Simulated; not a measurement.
Results of a calculation; reference values are marked as such.
Ionisation ladder of terbium, from Tb XLV to Tb LXV. Each ion is in the ground configuration listed by NIST, and IE = E(next ion) - E(this ion), with E = 0 for the bare nucleus. Code: a radial shooting solver on a logarithmic mesh with Libxc functionals. Model: scalar-relativistic Kohn-Sham, PBE, spin-unpolarised, spherical densities, point nucleus.

species	configuration	E (hartree)	IE, Delta-SCF (eV)	-e(HOMO) (eV)	HOMO	<r> HOMO (bohr)	IE, NIST (eV)	kind	error (eV)
Tb XLV	[Ar] 3d3	-10088.1554	3552.9	3495.6	3d	0.197	3573	theory	-20.1
Tb XLVI	[Ar] 3d2	-9957.5897	3670.9	3613.0	3d	0.195	3698	theory	-27.1
Tb XLVII	[Ar] 3d1	-9822.6853	3790.3	3731.7	3d	0.193	3814	theory	-23.7
Tb XLVIII	[Ar]	-9683.3945	4203.4	4152.1	3p	0.217	4139	theory	+64.4
Tb XLIX	[Ne] 3s2 3p5	-9528.9234	4310.4	4258.7	3p	0.216	4242	theory	+68.4
Tb L	[Ne] 3s2 3p4	-9370.5201	4417.9	4365.9	3p	0.215	4355	theory	+62.9
Tb LI	[Ne] 3s2 3p3	-9208.1660	4525.8	4473.5	3p	0.213	4460	theory	+65.8
Tb LII	[Ne] 3s2 3p2	-9041.8471	4633.9	4581.5	3p	0.212	4760	theory	-126.1
Tb LIII	[Ne] 3s2 3p1	-8871.5555	4741.9	4689.5	3p	0.211	4877	theory	-135.1
Tb LIV	[Ne] 3s2	-8697.2924	5124.0	5073.4	3s	0.216	5103	theory	+21.0
Tb LV	[Ne] 3s1	-8508.9888	5227.9	5176.9	3s	0.215	5217	theory	+10.9
Tb LVI	[Ne]	-8316.8655	11924.3	11781.3	2p	0.0792	11673	theory	+251.3
Tb LVII	[He] 2s2 2p5	-7878.6553	12221.2	12076.9	2p	0.0786	11957	theory	+264.2
Tb LVIII	[He] 2s2 2p4	-7429.5362	12519.9	12374.4	2p	0.0781	12272	theory	+247.9
Tb LIX	[He] 2s2 2p3	-6969.4391	12820.1	12673.7	2p	0.0776	12563	theory	+257.1
Tb LX	[He] 2s2 2p2	-6498.3090	13121.2	12974.2	2p	0.0771	13658	theory	-536.8
Tb LXI	[He] 2s2 2p1	-6016.1120	13422.5	13275.3	2p	0.0766	14003	theory	-580.5
Tb LXII	[He] 2s2	-5522.8455	14485.9	14360.3	2s	0.0872	14434	theory	+51.9
Tb LXIII	[He] 2s1	-4990.4996	14735.6	14614.1	2s	0.0868	14721.0	theory	+14.6
Tb LXIV	[He]	-4448.9748	60028	59489	1s	0.0214	59741.1	theory	+286.7
Tb LXV	1s1	-2242.9923	61035	60559	1s	0.0213	61050	theory	-15.2

Reference values: NIST Atomic Spectra Database (exp. = measured, semi-emp. = semi-empirical, theory = theoretical value adopted there). The ionisation energy per charge of the ion left behind rises most, in proportion, at Tb LXIV ([He]), from 233.90 to 937.94 eV. Spin polarisation and multiplet splitting are left out, so open shells lie too high by an amount that depends on their filling. Spin-orbit splitting is averaged out at the scalar-relativistic level. Nuclear size, the Breit interaction and QED, all absent here, shift the 1s and 2s values of heavy ions.

Beside tabulated values, note that spin-unpolarised runs miss the spin-polarisation part of the exchange energy of open shells.

Timing: 21 timed runs behind this took 0.03 to 0.09 s of wall time each (median 0.05 s), on one thread (processor not recorded).
